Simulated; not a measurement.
Basis sets compared for Cu(AsMe3)Me (C4H12AsCu). Total charge 0; singlet. Geometry PBE-D4/def2-SVP. The program on 4 threads of Arm Neoverse V1 on a shared host; times are rough, and most runs start from earlier orbitals.

```xyz
18

Cu    0.739    0.970    1.404
As   -0.179   -0.234   -0.340
C    -1.143   -1.888    0.106
C    -1.522    0.666   -1.459
C     1.044   -0.902   -1.726
H    -1.535   -2.375   -0.808
H    -1.981   -1.646    0.788
H    -0.454   -2.578    0.629
H    -2.370    0.982   -0.821
H    -1.069    1.568   -1.912
H    -1.887   -0.010   -2.257
H     1.571   -0.044   -2.187
H     1.796   -1.564   -1.256
H     0.490   -1.461   -2.505
C     1.503    1.970    2.854
H     1.891    2.954    2.512
H     2.351    1.425    3.324
H     0.755    2.168    3.653
```

The 6-31G sets use Cartesian d functions.

Binding counts from free atoms (Cu doublet, As quartet, C triplet, H doublet) in the same basis, without a counterpoise term.

| level | functions | energy (Eh) | HOMO (eV) | LUMO (eV) | binding per atom (eV) | wall time |
| --- | --- | --- | --- | --- | --- | --- |
| HF/STO-3G | 68 | -3986.1694 | -2.31 | 4.06 | – | 5.5 s |
| HF/6-31G | 118 | -4030.8503 | -7.36 | 2.55 | 2.62 | 1.4 s |
| PBE-D4/def2-SVP | 179 | -4034.6253 | -4.20 | -0.43 | 3.73 | 3 s |
| PBE0-D4/def2-SVP | 179 | -4034.7262 | -5.24 | 0.38 | 3.67 | 4.4 s |

(1) Estimate the rows for HF/def2-TZVP, PBE-D4/def2-TZVP (with forces), PBE0-D4/def2-TZVP.

Answers

(1) 
| level | functions | energy (Eh) | HOMO (eV) | LUMO (eV) | binding per atom (eV) | wall time |
| --- | --- | --- | --- | --- | --- | --- |
| HF/def2-TZVP | 289 | -4031.6306 | -7.76 | 2.24 | 2.64 | 6.5 s |
| PBE-D4/def2-TZVP (with forces) | 289 | -4035.3352 | -4.45 | -0.72 | 3.69 | 6 s |
| PBE0-D4/def2-TZVP | 289 | -4035.4197 | -5.45 | 0.10 | 3.63 | 10 s |
